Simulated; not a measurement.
`CC([SiH3])Cl` + `CC=N` → `C/C=N\[SiH3]` + `CCCl` at 700 K and 1 bar (ligand exchange at the Si–C bond).

Program: an electronic-structure code. Geometries: PBE0-D4/def2-TZVP. ΔE: electronic, gas phase. CBS: MP2 limit from def2 TZ/QZ plus the TZ coupled-cluster correction, frozen cores. Each species was taken in one conformer, which may not be the lowest.

```csv
species,CCSD(T)/CBS energy (Eh),H − E (kJ/mol),S (J/(mol·K))
`CC([SiH3])Cl`,-829.17173,287.4,439.7
`CC=N`,-133.79309,226.8,331.3
`C/C=N\[SiH3]`,-424.08411,291.1,428.3
`CCCl`,-538.89655,222.9,345.6
```

H − E and S are ideal-gas, rigid-rotor, harmonic terms from PBE0-D4/def2-TZVP, for one conformer and one mirror image of each species. 1 Eh = 2625.50 kJ/mol, R = 8.31446 J/(mol·K).

Q: By hand: ΔE, ΔH, ΔS and ΔG.

A: ΔE = (-424.08411) + (-538.89655) − (-829.17173) − (-133.79309) = -0.01584 Eh = -41.6 kJ/mol. Δ(H − E) = 291.1 + 222.9 − 287.4 − 226.8 = -0.2, so ΔH = -41.8 kJ/mol. ΔS = 428.3 + 345.6 − 439.7 − 331.3 = 2.9 J/(mol·K). ΔG = -41.8 − 700 × (2.9)/1000 = -43.8 kJ/mol.

Q: By hand: the equilibrium constant, and the temperature at which ΔG would vanish if ΔH and ΔS stayed fixed.

A: log₁₀ K = −ΔG/(RT ln 10) = 3.3. ΔH and −TΔS have one sign here, so there is no such temperature. One of them is within its doubt of zero, so this could turn.

The number of gas molecules stays the same, so ΔS is small and ΔH decides. A doubt of 5 kJ/mol in ΔE shifts log₁₀ K by 0.4 here. Other conformers and mirror images would add mixing entropy, several J/(mol·K) or more a flexible species. These are equilibria of isolated gas molecules and say nothing of rates. Largest T1 diagnostic: 0.013 (customary marks: 0.02 for closed shells, 0.045 for open ones).

Wall times of runs on species here (8 to 11 atoms): PBE0-D4/def2-TZVP relaxation (4 runs), 12 to 97 s each; PBE0-D4/def2-TZVP vibrational analysis (4 runs), 29 s to 2.7 min each. They ran on 2 to 4 threads of Arm Neoverse V1 or Intel Xeon at 2.8 GHz (where recorded). Some hosts were shared with other jobs. The program was a development build.
